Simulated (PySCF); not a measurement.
Al(Cl)(OH)2(OH2) (AlClH4O3), SMILES O.[OH][Al]([OH])[Cl] (of its parts, which are bonded in the computed structure), neutral, multiplicity 1. Atoms are numbered in the order given.

```xyz
9

Al    -0.1921    -0.2306     0.0000
Cl     1.8872     0.2123     0.0000
O     -0.9046    -0.7306     1.4885
H     -0.4693    -1.2547     2.1644
O     -0.9046    -0.7306    -1.4885
H     -0.4693    -1.2547    -2.1644
O     -1.3054     1.3852     0.0000
H     -1.8651     1.2526     0.7871
H     -1.8651     1.2526    -0.7871
```

The structure is a stationary point at B3LYP-D3(BJ)/def2-SVP. The structure was generated by enumeration; whether it is a known compound was not checked. One conformer was computed; it need not be the lowest.

Calculation: HF/pcSseg-1 in PySCF.

GIAO shieldings, no solvent; atoms alike by connectivity are averaged. δ = σ(ref) − σ: ³⁵Cl against HCl (σ = 958.2 ppm); ¹⁷O against H2O (σ = 333.0 ppm); ¹H against TMS (σ = 31.99 ppm), references at their B3LYP-D3(BJ)/def2-TZVP geometries, non-relativistic (without spin–orbit terms, shifts of atoms bonded to Cl or Br come out too high).

| atoms | nucleus | count | δ (ppm) |
|---|---|---|---|
| Cl2 | ³⁵Cl | 1 | -92.0 |
| O7 | ¹⁷O | 1 | 37.9 |
| O3, O5 | ¹⁷O | 2 | (withheld) |
| H8, H9 | ¹H | 2 | (withheld) |
| H4, H6 | ¹H | 2 | 1.65 |

Question: Complete the blanks. (An estimate is asked for; the answer gives what the named calculation found.)

Answer: 
- H8, H9, δ (ppm): 5.04
- O3, O5, δ (ppm): 10.0
